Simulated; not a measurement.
Reactions of `CC(C)(C)C=O`.

Calculated with an electronic-structure code (gas phase, PBE0-D4/def2-TZVP geometries, no zero-point term in ΔE). CCSD(T)/CBS is the MP2 limit (def2-TZVPP, def2-QZVPP) plus CCSD(T) − MP2 in def2-TZVPP, frozen cores. This one scheme is used for every species. Triplets are unrestricted, without spin–orbit coupling. For Ge outer-core shells are correlated without core-valence functions, which leaves a few kJ/mol of doubt a bond. Scalar relativity is left out up to krypton. One conformer a species, not always the lowest.

Problem. Order these by ΔE at CCSD(T)/CBS, lowest first. (Estimate.)
A. `CC(C)(C)C=O` + H₂ → `CC(C)C=O` + CH₄
B. `CC(C)(C)C=O` → `CC(C)C=O` + `[CH2]` (triplet)
C. `CC(C)(C)C=O` + `O[SiH2]CCl` → `CO[SiH2]CCl` + `CC(C)C=O`
D. `CC(C)(C)C=O` + `[OH][Ge][OH]` → `C[O][Ge][OH]` + `CC(C)C=O`
E. `CC(C)(C)C=O` → `C1CCOCC1`
F. `CC(C)(C)C=O` + `CC(O)O` → `CC(O)(O)C=O` + `CC(C)C`
G. `CC(C)(C)C=O` → `C=COCCC`
H. `CC(C)(C)C=O` + `BNC` → `BN(C)C` + `CC(C)C=O`

Solution. A (-13.8 kcal/mol), F (+0.6 kcal/mol), E (+2.8 kcal/mol), H (+7.4 kcal/mol), D (+14.0 kcal/mol), C (+16.4 kcal/mol), G (+19.1 kcal/mol), B (+106.5 kcal/mol).

Largest T1 diagnostic: 0.015, for `C[O][Ge][OH]`.

Wall times of runs on species here: PBE0-D4/def2-TZVP vibrational analysis (13 runs), 0.15 s to 5 min each. They ran on 2 to 4 threads of various AMD EPYC, Arm Neoverse and Intel Xeon processors (where recorded), plus one NVIDIA H100 GPU for one of the runs. Some shared hosts and GPUs; development build.
